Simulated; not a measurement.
Input file:

```yaml
crystal:
  periodic: [false, false, false]
  atoms:
    - { symbol: Ti, position_ang: [0.0, 0.0, 0.0] }
    - { symbol: "N", position_ang: [0.0, 0.0, 2.41] }
    - { symbol: H, position_ang: [-0.877, -0.2713, 2.94] }
    - { symbol: H, position_ang: [0.877, 0.2713, 2.94] }
    - { symbol: "N", position_ang: [1.9426, 0.0, -0.686] }
    - { symbol: H, position_ang: [2.4408, -0.918, -0.8667] }
    - { symbol: H, position_ang: [2.4438, 0.918, -0.8582] }
    - { symbol: "N", position_ang: [-0.9703, 1.681, -0.686] }
    - { symbol: H, position_ang: [-1.9904, 1.6258, -0.9687] }
    - { symbol: H, position_ang: [-0.4498, 2.6017, -0.7565] }
    - { symbol: "N", position_ang: [-0.9703, -1.681, -0.686] }
    - { symbol: H, position_ang: [-1.5052, -2.2973, -0.0095] }
    - { symbol: H, position_ang: [-0.9349, -1.9302, -1.7156] }
    - { symbol: Br, position_ang: [1.0605, -2.488, 0.8987] }
    - { symbol: H, position_ang: [0.5227, -1.2264, 2.1801] }
basis:
  gaussian: { orbitals: def2-SVP }
hamiltonian:
  xc: pbe
relax:
  f_tol: 0.15
  max_steps: 25
  restrain:
    - { distance: [0, 13], at: 3.75, k: 30.0 }
    - { distance: [14, 1], at: 2.26, k: 30.0 }
    - { distance: [0, 1], at: 2.06, k: 30.0 }
    - { distance: [14, 13], at: 1.55, k: 30.0 }
output:
  orbitals: {}
```

Launched with:

```bash
$ dft run input.yaml --threads 4 --pin off --max-ram 5120MiB --backend cpu --events-out ev --progress --plain --runs-dir out
```

Hardware: 4 threads of Arm Neoverse V2, with other jobs on the host.

Q: Roughly how long does this run take, and how much memory?

A: 43 s, with a peak of 0.29 GiB, for 15 ionic steps.
